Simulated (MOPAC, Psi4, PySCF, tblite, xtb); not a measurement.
Dimer C2H4 ··· CHF3 (SMILES C=C and FC(F)F) at R = 3.91 Å between the centres of mass, closest contact 2.52 Å (lowest of the rigid-body minima from ten starts at GFN2-xTB). Geometry in Å and degrees:

```
C
C 1 1.3246
H 1 1.0833 2 121.73
H 2 1.0833 1 121.73 3 180.00
H 2 1.0833 4 116.54 1 179.99
H 1 1.0833 3 116.54 2 -179.99
H 1 2.5225 3 99.17 6 100.24
C 7 1.0902 1 164.17 3 -69.01
F 8 1.3402 7 110.44 1 -151.51
F 8 1.3402 7 110.40 9 -120.01
F 8 1.3402 7 110.42 10 -120.01
```

Levels: GFN2-xTB (tblite); SAPT0/jun-cc-pVDZ, frozen core (Psi4); PBE/def2-TZVP, counterpoise-corrected (Psi4); PBE-D3(BJ)/def2-TZVP, counterpoise-corrected (Psi4); HF/aug-cc-pVDZ, counterpoise-corrected (Psi4); MP2/aug-cc-pVDZ = DF-MP2/aug-cc-pVDZ, frozen core, counterpoise-corrected in Psi4; SCS-MP2/aug-cc-pVDZ = DF-SCS-MP2/aug-cc-pVDZ, frozen core, counterpoise-corrected run with Psi4; AM1, restricted, heats of formation (MOPAC); PM7, restricted, heats of formation (MOPAC); GFN1-xTB (xtb); RKS-B3LYP/6-31G* = restricted B3LYP/6-31G*, spherical d, no counterpoise correction in PySCF 2.14.0; RHF/3-21G = PySCF with restricted Hartree-Fock/3-21G, no counterpoise correction; RKS-B3LYP/3-21G = PySCF with restricted B3LYP/3-21G, no counterpoise correction; RHF/LANL2DZ = restricted Hartree-Fock/LANL2DZ, no counterpoise correction run with PySCF.

Question: What interaction energy does each level give?

Answer: 
| method | E_int / kJ/mol |
|---|---|
| RKS-B3LYP/3-21G | -8.35 |
| PM7 | -8.07 |
| GFN2-xTB | -7.95 |
| GFN1-xTB | -7.72 |
| RHF/3-21G | -7.28 |
| PBE-D3(BJ)/def2-TZVP | -6.95 |
| SAPT0/jun-cc-pVDZ | -4.78 |
| RKS-B3LYP/6-31G* | -3.96 |
| MP2/aug-cc-pVDZ | -3.89 |
| AM1 | -3.33 |
| PBE/def2-TZVP | -2.94 |
| RHF/LANL2DZ | -2.38 |
| SCS-MP2/aug-cc-pVDZ | -1.91 |
| HF/aug-cc-pVDZ | 2.29 |
